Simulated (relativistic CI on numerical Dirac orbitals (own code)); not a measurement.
Radial parameters of Md XXII

Method of calculation: Dirac-Coulomb-Breit CI, separate exchange-only KLI orbitals for each configuration, a model potential for QED, unscaled Slater integrals (own radial code, finite nucleus).

Slater integrals F^k, G^k are unscaled and averaged over j, outside the closed core [Xe] 4f14; ζ comes from projecting the Hamiltonian with its Breit term on Σ l·s of the shell.

- 5d10 6s 5f: G^3(6s,5f) = 52077, ζ(5f) = 8187.9 cm⁻¹; <r>(6s) = 0.9987, <r^2>(6s) = 1.105, <r>(5f) = 0.7673, <r^2>(5f) = 0.6686 (bohr units).
- 5d10 6s 6p: G^1(6s,6p) = 117970, ζ(6p) = 201720 cm⁻¹; <r>(6s) = 0.9963, <r^2>(6s) = 1.1, <r>(6p) = 1.103, <r^2>(6p) = 1.352 (bohr units).
- 5d10 6s 6d: G^2(6s,6d) = 64809, ζ(6d) = 20499 cm⁻¹; <r>(6s) = 0.9955, <r^2>(6s) = 1.099, <r>(6d) = 1.246, <r^2>(6d) = 1.728 (bohr units).

Averages of the first 10 configurations, taken without configuration mixing, which lowers the lowest level and can move excited configurations by several eV; other configurations of the list can lie among them:

```csv
Configuration,Parity,States,Average energy above the lowest level (eV)
5d10 6s2,even,1,0.8
5d10 6s 5f,odd,28,15.8
5d10 6s 6p,odd,12,58.5
5d10 6s 6d,even,20,128.7
5d9 6s2 5f,odd,140,161.4
5d10 5f 6d,odd,140,143.9
5d10 6s 6f,odd,28,195.3
5d10 5f 5g,odd,252,178.3
5d10 6p 6d,odd,60,189.0
5d10 5f2,even,91,33.1
```

Timing: the calculation behind this needed 2.3 s of wall time on one thread of Intel Xeon Platinum 8375C (Ice Lake). The host was shared with other jobs.
